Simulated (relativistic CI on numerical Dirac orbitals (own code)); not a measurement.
## Slater and spin-orbit integrals, Lr65+

Calculated at this level of theory: Dirac-Coulomb-Breit CI, orbitals from a KLI potential per configuration, model QED (radiative potential, 1s self-energy scaled to tabulated hydrogen-like ionisation energies), unscaled Slater integrals (own radial code, finite nucleus).

Slater integrals F^k, G^k are unscaled and averaged over j, outside the closed core [Ar] 3d10; ζ comes from projecting the Hamiltonian with its Breit term on Σ l·s of the shell.

- 4s2 4p6 4d2: F^2(4d,4d) = 381260, F^4(4d,4d) = 259840, ζ(4d) = 343580 cm⁻¹; <r>(4d) = 0.26, <r^2>(4d) = 0.07748 (bohr units).
- 4s2 4p6 4d 4f: ζ(4d) = 343280, F^2(4d,4f) = 386650, F^4(4d,4f) = 249890, G^1(4d,4f) = 364520, G^3(4d,4f) = 260680, G^5(4d,4f) = 194440, ζ(4f) = 75845 cm⁻¹; <r>(4d) = 0.2601, <r^2>(4d) = 0.07758, <r>(4f) = 0.2368, <r^2>(4f) = 0.06306 (bohr units).
- 4s2 4p5 4d3: ζ(4p) = 3.0102e+06, F^2(4d,4d) = 381230, F^4(4d,4d) = 259810, F^2(4p,4d) = 379710, G^1(4p,4d) = 464030, G^3(4p,4d) = 297890, ζ(4d) = 342860 cm⁻¹; <r>(4p) = 0.2593, <r^2>(4p) = 0.07668, <r>(4d) = 0.26, <r^2>(4d) = 0.07749 (bohr units).

Give the Racah parameters of the d shell in 4s2 4p6 4d2.

B = F²/49 − 5F⁴/441 = 4835 cm⁻¹ and C = 35F⁴/441 = 20622 cm⁻¹.

Averages of the first 10 configurations, taken without configuration mixing, which lowers the lowest level and can move excited configurations by several eV; other configurations of the list can lie among them:

```
 Configuration  Parity  States  Average energy above the lowest level (eV)
   4s2 4p6 4d2    even      45                                       135.1
 4s2 4p6 4d 4f     odd     140                                       519.4
   4s2 4p5 4d3     odd     720                                       666.3
4s2 4p5 4d2 4f    even    3780                                      1046.8
    4s 4p6 4d3    even     240                                      1248.6
 4s 4p6 4d2 4f     odd    1260                                      1629.2
 4s2 4p6 4f 5s     odd      28                                      1761.5
 4s2 4p6 4d 5s    even      20                                      1378.4
 4s2 4p6 4d 5p     odd      60                                      1639.4
   4s2 4p6 4f2    even      91                                       908.2
```

The run behind this took 1.5 s on one thread of Arm Neoverse V1. The host was shared with other jobs, which can slow a run.
